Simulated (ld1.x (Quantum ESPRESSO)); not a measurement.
protactinium (Pa): TM pseudisation with LDA (PZ), scalar-relativistic reference atom.

ld1.x (Quantum ESPRESSO) 7.5 input, shortened:

```
&input
   title='Pa', zed=91., rel=1, dft='PZ', iswitch=3,
   config='[Rn] 5f2 6d1 7s2 7p0'
 /
 &inputp
   pseudotype=2, tm=.true., lloc=-1, rcloc=2.25,
   nlcc=.true., new_core_ps=.true., rcore=0.95
 /
4
6S  1  0   2.00   0.00  1.65  1.65  0.0
6P  2  1   6.00   0.00  1.75  1.75  0.0
6D  3  2   1.00   0.00  4.15  4.15  0.0
5F  4  3   2.00   0.00  1.10  1.10  0.0
 &test
   configts(1)='5f2 6s2 6p6 6d1 7s2 7p0'
 /
```

Occupied shells without a wave of their own: 7s. They enter only through the test configuration that unscreens the potential, and ld1.x also counts them in the model core charge.

All-electron outer shells of the reference configuration (LDA (PZ), scalar-relativistic, ld1.x):

| shell | level (eV) | outermost node (bohr) | outermost maximum (bohr) |
| --- | --- | --- | --- |
| 5p | -196.88 | 0.41 | 0.71 |
| 5d | -93.14 | 0.43 | 0.82 |
| 6s | -45.90 | 0.80 | 1.39 |
| 6p | -22.53 | 0.91 | 1.65 |
| 7s | -4.33 | 1.79 | 3.54 |
| 6d | -2.51 | 1.10 | 2.49 |
| 5f | -2.50 | 0.45 | 1.11 |
| 7p | -1.24 | 2.27 | 5.02 |

Calculated quality:

```json
{
  "Cutoffs needed": "140 Ry and 160 Ry (the cutoffs (Ry, on a coarse ladder) from which the occupation-weighted sum of valence levels, in a spherical-Bessel basis at the reference potential, stays within 10 and 1 mRy of its value at 400 Ry)",
  "Ghost test": "no extra level below or beside the all-electron valence levels (s, p, d, f tested) (spherical-Bessel basis up to 400 Ry, 20 bohr box)",
  "Largest excitation error": "-515 meV (all-electron minus pseudo) for 5f2 6s2 6p6 6d0 7s0 7p0, out of 7 test configurations"
}
```

ld1.x takes every shell without a wave as core, so the model core holds the 7s electrons as well and exchange and correlation see them twice. This cancels in the reference configuration, but the file is broken for other ones, and its errors say nothing about a proper core correction.

Generation and tests took about 4.9 s on one core of a shared server CPU.
